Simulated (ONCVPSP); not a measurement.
# PBEsol ONCV dataset for strontium, scalar-relativistic all-electron reference.

Sr, optimised norm-conserving Vanderbilt (ONCV), made with ONCVPSP 4.0.1 (PBEsol, scalar-relativistic). Core [Ar] 3d10, reference 4s2 4p6 4d1 5s1. Waves: 4s+5s: rc 1.95 bohr, ncon 5, nbas 9, qcut 5.6 1/bohr, 2 projectors; 4p: rc 1.60 bohr, ncon 4, nbas 7, qcut 6 1/bohr, 2 projectors, debl 2.8 Ha; 4d: rc 2.75 bohr, ncon 4, nbas 9, qcut 3.6 1/bohr, 2 projectors, debl 3.4 Ha. Local part: polynomial inside 1.50 bohr (lpopt 5, dvloc0 6 Ha). Core correction: none.

All-electron outer shells of the reference configuration (PBEsol, scalar-relativistic, ld1.x):

```csv
shell,level (eV),outermost node (bohr),outermost maximum (bohr)
3d,-127.01,–,0.38
4s,-39.89,0.59,1.19
4p,-21.91,0.61,1.33
5s,-3.29,1.66,3.76
4d,-0.90,0.65,2.23
```

Calculated quality:

* Cutoffs needed: 16 Ha and 44 Ha (the cutoffs (Ha) at which the residual kinetic energy of the hardest occupied pseudo-wave falls to 1 and 0.1 mHa per electron) The cutoffs count occupied waves only; projector 2 of the d channel, the hardest unoccupied one, needs 48 Ha at the loose tolerance.
* Ghost test: no bound ghost flagged; no localised positive-energy state flagged
* Configuration tests: 2 of 4 tests not solved or not reliable

Generation and tests took about 2.8 s on one core of a shared server CPU.
